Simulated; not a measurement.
Reactions of ClFGeH5NSi, SMILES `N[SiH](Cl)[GeH2][F]`.

Isolated molecules relaxed with PBE0-D4/def2-TZVP; ΔE leaves out vibrations. CCSD(T)/CBS adds triple-zeta CCSD(T) − MP2 to the extrapolated MP2 energy (def2 sets, frozen cores). This one scheme is used for every species. For Ge outer-core shells are correlated without core-valence functions, which leaves a few kJ/mol of doubt a bond. Scalar relativity is left out up to krypton. One conformer a species, not always the lowest.

(1) Order these by ΔE at CCSD(T)/CBS, lowest first. (Estimate.)
A. `N[SiH](Cl)[GeH2][F]` → `[F][GeH2][Cl]` + `N[SiH]`
B. `N[SiH](Cl)[GeH2][F]` → `[NH2][GeH2][F]` + `[SiH]Cl`
C. `N[SiH](Cl)[GeH2][F]` + CH₄ → `C[SiH](N)Cl` + `[F][GeH3]`
D. `N[SiH](Cl)[GeH2][F]` + `C=N` → `C=N[SiH](N)Cl` + `[F][GeH3]`
E. `N[SiH](Cl)[GeH2][F]` + HCl → `N[SiH](Cl)Cl` + `[F][GeH3]`
F. `N[SiH](Cl)[GeH2][F]` + H₂ → `N[SiH](Cl)[GeH3]` + H–F
G. `N[SiH](Cl)[GeH2][F]` → `[GeH2]` + `N[SiH](F)Cl`
H. `N[SiH](Cl)[GeH2][F]` + `N[SiH](F)S` → `N[Si@H](F)S[Si@@H](N)Cl` + `[F][GeH3]`

Largest T1 diagnostic: 0.015, for `N[SiH]`.

Results:

(1) E (-93.1 kJ/mol), H (-58.9 kJ/mol), D (-42.8 kJ/mol), C (+4.8 kJ/mol), F (+23.5 kJ/mol), G (+76.3 kJ/mol), A (+198.4 kJ/mol), B (+241.2 kJ/mol).

Wall-clock times of runs on species here: PBE0-D4/def2-TZVP vibrational analysis (16 runs), 0.15 s to 2.3 min each. They ran on 2 to 4 threads of AMD EPYC 7R13 or Arm Neoverse V2 (where recorded), plus one NVIDIA H100 GPU for one of the runs. Some shared hosts and GPUs; development build.
